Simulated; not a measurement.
Reaction (formal exchange of groups at the Si–N bond): `F/C=N/[SiH3]` + `F[SiH](F)Cl` → `F[Si](F)([SiH3])Cl` + `N=CF`

Isolated molecules relaxed with PBE0-D4/def2-TZVP; ΔE leaves out vibrations. CCSD(T)/CBS adds triple-zeta CCSD(T) − MP2 to the extrapolated MP2 energy (def2 sets, frozen cores). This one scheme is used for every species. DFT in def2-TZVPP. One conformer a species, not always the lowest.

`F/C=N/[SiH3]`:

Z-matrix (Å, degrees):
```
Si
N 1 1.735
H 1 1.482 2 108.0
H 1 1.482 2 108.0 3 -118.8
H 1 1.492 2 112.0 3 120.6
C 2 1.234 1 125.7 3 -120.8
F 6 1.336 2 121.3 1 -180.0
H 6 1.095 2 129.6 1 0.0
```

`F[SiH](F)Cl`:

Cartesian coordinates in Å:
```
F -0.505 -1.302 0.762
Si -0.003 -0.064 -0.075
F 1.559 -0.202 -0.242
Cl -0.407 1.628 0.948
H -0.644 -0.061 -1.392
```

`F[Si](F)([SiH3])Cl`:

```xyz
8

F    -0.030   -1.864    1.270
Si    0.222   -1.079   -0.084
F    -0.655   -1.801   -1.189
Si   -0.347    1.172    0.118
Cl    2.177   -1.326   -0.587
H     0.506    1.774    1.173
H    -1.780    1.290    0.485
H    -0.093    1.835   -1.185
```

`N=CF`:

Z-matrix (Å, degrees):
```
C
N 1 1.242
F 1 1.328 2 120.0
H 1 1.092 2 129.8 3 -180.0
H 2 1.016 1 110.6 3 -180.0
```

```tsv
level	ΔE (kJ/mol)
PBE-D4	33.1
B2PLYP	58.3
```

(1) What does CCSD(T)/CBS give? (Estimate.)

Largest T1 diagnostic among the species: 0.014.

## Answers

(1) The program gave: +52.8 kJ/mol. The listed levels differ from it by -19.7, 5.5 kJ/mol.

From PBE to PBE0 (25 % exact exchange), in def2-TZVPP and without D4, ΔE moves by +6.0 kJ/mol. At CCSD(T), def2-SVP lies −4.3 kJ/mol from the extrapolated value and def2-TZVPP +1.0 kJ/mol.

CCSD(T)/CBS has its own doubt, a few kJ/mol and more with outer-core shells, so smaller differences from it don't rank the levels.

Wall-clock times of runs on species here (5 to 8 atoms): CCSD(T)/def2-SVP single point (4 runs), 0.4 to 3 s each; PBE0-D4/def2-TZVPP single point (4 runs), 0.75 to 3.4 s each; PBE0-D4/def2-TZVP relaxation (4 runs), 7 to 26 s each; PBE0-D4/def2-TZVP vibrational analysis (4 runs), 18 s to 1.8 min each. They ran on 2 to 4 threads of various AMD EPYC and Arm Neoverse processors (where recorded). Some hosts were shared, so the times are rough. The program was a development build.
